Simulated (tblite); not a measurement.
Compound: C7H13P.
Structure used (GFN2-xTB), in Å, numbered top down from 1:
```
atom  x, y, z in Å
C1     2.796   -0.207    0.016
P2     1.112   -0.094   -0.187
C3     0.405    1.400    0.602
C4    -1.095    1.369    0.274
C5    -1.387    0.078   -0.509
C6    -1.286   -1.151    0.409
C7     0.195   -1.374    0.750
C8    -0.246   -0.062   -1.503
H9     3.177   -1.156   -0.354
H10    3.305    0.633   -0.452
H11    0.900    2.293    0.216
H12    0.615    1.348    1.673
H13   -1.365    2.227   -0.344
H14   -1.702    1.411    1.179
H15   -2.374    0.128   -0.976
H16   -1.688   -2.020   -0.116
H17   -1.885   -1.005    1.310
H18    0.419   -1.243    1.811
H19    0.546   -2.367    0.463
H20   -0.295   -0.983   -2.084
H21   -0.159    0.789   -2.180
```

Level: GFN2-xTB in tblite, geometry and Hessian alike; calculated harmonic values, unscaled, isolated species. The method is semi-empirical: single wavenumbers can be off by several per cent or more.

**Question.** How many normal modes are there?

**Answer.** 21 atoms, non-linear: 3N − 6 = 57.

**Question.** What is the point group of the computed structure, and how do the modes divide by symmetry?

**Answer.** Cs. The vibrations span 31 a′ + 26 a″.

**Question.** How many distinct wavenumbers does the calculation give?

**Answer.** 57: Cs has no degenerate species.

**Question.** How many fundamentals are allowed in the infrared by symmetry?

**Answer.** 57 of 57: in Cs every mode is allowed. All fundamentals are allowed in the Raman spectrum.

**Question.** What zero-point energy do the modes add up to?

**Answer.** Half the sum of the wavenumbers, 39549 cm⁻¹, or 113.1 kcal/mol from 57 modes; those above 1550 cm⁻¹ give 55.2 kcal/mol of it.

**Question.** How far is the lowest real mode excited at 298.15 K, as a harmonic oscillator?

**Answer.** 104.3 cm⁻¹ is a vibrational temperature θ of 150 K. The population of v = 1 over v = 0 is exp(−θ/T) = 0.6, and the mean quantum number is 1.5.

The run took 1.4 s on one thread, Arm Neoverse N1 (aarch64), shared host. The figure is for the frequency step alone.
